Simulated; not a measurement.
Reactions of `CN[SiH](C)S`.

Calculated with an electronic-structure code (gas phase, PBE0-D4/def2-TZVP geometries, no zero-point term in ΔE). CBS: MP2 limit from def2 TZ/QZ plus the TZ coupled-cluster correction, frozen cores. This one scheme is used for every species. DFT in def2-TZVPP. For Mg outer-core shells are correlated without core-valence functions, which leaves a few kJ/mol of doubt a bond. Each species was taken in one conformer, which may not be the lowest.

| reaction | r2SCAN-D4 (kJ/mol) | CCSD(T)/CBS(def2) (kJ/mol) |
| --- | --- | --- |
| `CN[SiH](C)S` + HCl → `C[SiH](S)Cl` + CH₃NH₂ | -50 | -47 |
| `CN[SiH](C)S` + `NCCN` → `C[SiH](N)S` + `CNCCN` | -18 | -17 |
| `CN[SiH](C)S` + `O[SiH3]` → `C[SiH](S)O[SiH3]` + CH₃NH₂ | -67 | -67 |
| `CN[SiH](C)S` + H–F → `C[SiH](F)S` + CH₃NH₂ | -92 | -85 |
| `CN[SiH](C)S` + `C=N` → `C=NC` + `C[SiH](N)S` | -31 | -26 |
| `CN[SiH](C)S` + `[OH][Mg][F]` → `C[O][Mg][F]` + `C[SiH](N)S` | 15 | 18 |
| `CN[SiH](C)S` + `O[SiH](Cl)[Si](O)(O)O` → `CN[SiH](S)Cl` + `C[SiH](O)[Si](O)(O)O` | -3 | -2 |
| `CN[SiH](C)S` + `CCl` → `C[SiH](S)CCl` + CH₃NH₂ | 59 | 59 |

Largest T1 diagnostic: 0.012, for `C[SiH](O)[Si](O)(O)O`.

Wall times of runs on species here: PBE0-D4/def2-TZVP vibrational analysis (14 runs), 1.2 s to 4.4 min each. They ran on 2 to 4 threads of Arm Neoverse V1 (where recorded). Some shared hosts; development build.
